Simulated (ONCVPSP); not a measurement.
Building the ONCV potential for Ca (LDA (Perdew-Zunger), fully relativistic).

Ca, optimised norm-conserving Vanderbilt (ONCV), made with ONCVPSP 4.0.1 (LDA (Perdew-Zunger), fully relativistic). Core [Ne], reference 3s2 3p6 4s1.5 4p0.5. Waves: 3s+4s: rc 2.20 bohr, ncon 4, nbas 7, qcut 6.2 1/bohr, 2 projectors; 3p+4p: rc 2.30 bohr, ncon 4, nbas 8, qcut 4.7 1/bohr, 2 projectors; d scattering state at 0.21 Ha: rc 2.05 bohr, ncon 4, nbas 8, qcut 4.2 1/bohr, 2 projectors, debl 1.6 Ha. Local part: polynomial inside 1.55 bohr (lpopt 5, dvloc0 -1 Ha). Core correction: Teter function, fcfact 4.25, rcfact 1.65.

Open shells are filled in proportion to 2j + 1.

In the d channel the program set the typed energies aside and used -0.099, 1.501 Ha (j = l + 1/2; the other j can differ).

All-electron outer shells of the reference configuration (LDA (Perdew-Zunger), scalar-relativistic, ld1.x):

```tsv
shell	level (eV)	outermost node (bohr)	outermost maximum (bohr)
2p	-335.30	–	0.25
3s	-47.52	0.45	0.99
3p	-28.67	0.42	1.04
4s	-4.22	1.43	3.29
4p	-1.73	1.62	4.34
```

What the tests gave:

| Item | Value |
| --- | --- |
| Cutoffs needed | 10.0 Ha and 20 Ha (the cutoffs (Ha) at which the residual kinetic energy of the hardest occupied pseudo-wave falls to 1 and 0.1 mHa per electron) The cutoffs count occupied waves only; projector 2 of the d channel, the hardest unoccupied one, needs 56 Ha at the loose tolerance. |
| Ghost test | no bound ghost flagged; no localised positive-energy state flagged |
| Largest excitation error | -2.5 meV (all-electron minus pseudo) for 3s2 3p6 4s0 4p0, out of 4 test configurations |
| rms error of d²Exc/dni dnj | 6.58 mHa without and 2.78 mHa with the model core |

Generation and tests took about 5.4 s on one core of a shared server CPU.
